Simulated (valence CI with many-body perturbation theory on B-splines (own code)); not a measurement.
Results of a calculation; reference values are marked as such.
**Cn98+: what each term of the Hamiltonian does**

Level of theory: configuration interaction combined with many-body perturbation theory (CI+MBPT): four valence electrons over a frozen Dirac-Fock core [Ne], a basis of 11 s, 11 p, 9 d, 7 f, 5 g, 2 h, 1 i functions for each j, with the one-electron correlation potential Σ1 (screened to all orders), the two-electron term Σ2, the three-electron term Σ3, Breit, model QED; selected single and double excitations, second order for the rest (own B-spline code, finite nucleus).

The last digits are not significant, and no measured levels were compared; by estimate large intervals hold to a few tenths of a per cent, small ones and those within an open d or f shell to about a per cent. The start configuration was taken from a lighter ion of the sequence.

Each rung adds one term. CI alone is the Dirac-Coulomb CI over the frozen core; QED comes last and gives the full result, which names the levels. Energies are above (3s^2 3p1/2^2) J=0 on the same rung, in Ry.

Levels are named by their leading jj configuration (3d3/2^4 stands for four electrons in 3d with j = 3/2), which in mixed levels can hold well under half, so a name can repeat and another be missing. Letters in brackets count levels of one name in rising energy.

| Level | CI alone | Σ1 | Σ2 | Σ3 | Breit | QED | Full |
| --- | --- | --- | --- | --- | --- | --- | --- |
| (3s^2 3p1/2 3p3/2) J=1 | 221.69 | +0.057 | +0.041 | -0.002 | -2.524 | -0.036 | 219.23 |
| (3s^2 3p1/2 3p3/2) J=2 | 222.78 | +0.057 | +0.037 | -0.004 | -2.669 | -0.037 | 220.16 |
| (3s 3p1/2^2 3p3/2) J=2 | 245.94 | +0.018 | +0.025 | +0.005 | -1.076 | -1.376 | 243.53 |
| (3s 3p1/2^2 3p3/2) J=1 | 248.61 | +0.020 | +0.010 | -0.001 | -1.376 | -1.124 | 246.13 |
| (3s^2 3p1/2 3d3/2) J=2 | 249.79 | +0.025 | +0.017 | -0.014 | -2.643 | -0.549 | 246.62 |
| (3s^2 3p1/2 3d3/2) J=1 | 256.50 | +0.023 | -0.056 | -0.021 | -2.048 | -0.805 | 253.60 |
| (3s 3p1/2^2 3d3/2) J=1 | 274.39 | -0.014 | -0.004 | -0.011 | -0.837 | -1.891 | 271.64 |
| (3s 3p1/2^2 3d3/2) J=2 | 275.56 | -0.014 | -0.007 | -0.014 | -0.967 | -1.889 | 272.67 |
| (3s^2 3p1/2 3d5/2) J=2 | 292.89 | +0.058 | -0.006 | -0.022 | -3.215 | -0.436 | 289.27 |
| (3s^2 3p1/2 3d5/2) J=3 | 293.49 | +0.058 | +0.002 | -0.024 | -3.457 | -0.432 | 289.64 |
| (3s 3p1/2^2 3d5/2) J=3 | 317.26 | +0.019 | -0.022 | -0.018 | -1.757 | -1.810 | 313.68 |
| (3s 3p1/2^2 3d5/2) J=2 | 319.12 | +0.019 | -0.023 | -0.024 | -1.633 | -1.811 | 315.65 |
| (3s^2 3p3/2^2) J=2 | 445.66 | +0.113 | +0.075 | -0.006 | -5.000 | -0.089 | 440.76 |
| (3s^2 3p3/2^2) J=0 | 448.03 | +0.113 | +0.071 | -0.008 | -4.819 | -0.092 | 443.30 |
| (3s 3p1/2 3p3/2^2) J=2 [a] | 465.98 | +0.075 | +0.082 | +0.003 | -3.534 | -1.393 | 461.21 |
| (3s 3p1/2 3p3/2^2) J=3 | 468.78 | +0.075 | +0.064 | +0.001 | -3.814 | -1.409 | 463.70 |
| (3s 3p1/2 3p3/2^2) J=0 | 469.26 | +0.076 | +0.078 | -0.001 | -3.587 | -1.243 | 464.59 |
| (3s 3p1/2 3p3/2^2) J=2 [b] | 471.23 | +0.077 | +0.049 | -0.004 | -4.141 | -1.090 | 466.12 |
| (3s 3p1/2 3p3/2^2) J=1 [a] | 471.54 | +0.076 | +0.050 | -0.004 | -3.946 | -1.150 | 466.57 |

The middle columns are the shifts that each term adds.

How does the ionisation energy move along the ladder, and which term matters most?

CI alone 19397, + Σ1 19399, + Σ2 19399, + Σ3 19399, + Breit 19344, + QED 19338 eV. The largest step is Breit, -55 eV.

Time and hardware: the calculation behind this took 3.1 min of wall time on one thread of Arm Neoverse V2. The host was shared with other jobs, which can slow a run.
